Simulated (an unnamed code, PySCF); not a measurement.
In2(mu-NH2)2(F)4 (F4H4In2N2), SMILES [NH2][In]([F])[F].[NH2][In]([F])[F] (of the two monomers; the molecule is their bridged dimer), neutral, multiplicity 1. Atoms are numbered in the order given.

```xyz
12

In     0.0000     0.0000     1.6173
In     0.0000     0.0000    -1.6173
N     -1.4901     0.0000     0.0000
H     -2.1020    -0.8210     0.0000
H     -2.1020     0.8210     0.0000
F      0.0000     1.7275     2.5378
F      0.0000    -1.7275     2.5378
N      1.4901     0.0000     0.0000
H      2.1020    -0.8210     0.0000
H      2.1020     0.8210     0.0000
F      0.0000     1.7275    -2.5378
F      0.0000    -1.7275    -2.5378
```

Geometry optimised at r2SCAN-D4/def2-SVP. The isomer is the one that the SMILES or the coordinates give; other isomers of the formula were not compared. The def2 effective core potentials stand for the cores of In; spin–orbit coupling is left out. Other conformers were not sampled.

Vertical ionisation energy (IE) and electron affinity (EA) in eV. Rows of orbital energies are one-electron estimates. Where ΔSCF, EOM or ADC give a negative EA the extra electron is unbound and the value depends on the basis.

| level | IE | EA |
|---|---|---|
| −ε(HOMO), −ε(LUMO), CAM-B3LYP/def2-SVP (PySCF) | ? | ? |
| ΔSCF, PBE0/def2-SVPD (unnamed code), final states of multiplicity 2 and 2 | 11.61 | 1.16 |

Task: Fill in the missing entries. (An estimate is asked for; the answer gives what the named calculation found.)

Result: 
- −ε(HOMO), −ε(LUMO), CAM-B3LYP/def2-SVP (PySCF), IE: 10.84
- −ε(HOMO), −ε(LUMO), CAM-B3LYP/def2-SVP (PySCF), EA: 1.26

Task: What vertical singlet–triplet gap does ΔSCF give with PBE0/def2-SVPD (unnamed code)? (Estimate from the structure and the level; the computed values follow.)

Result: 5.67 eV (triplet above singlet where positive).
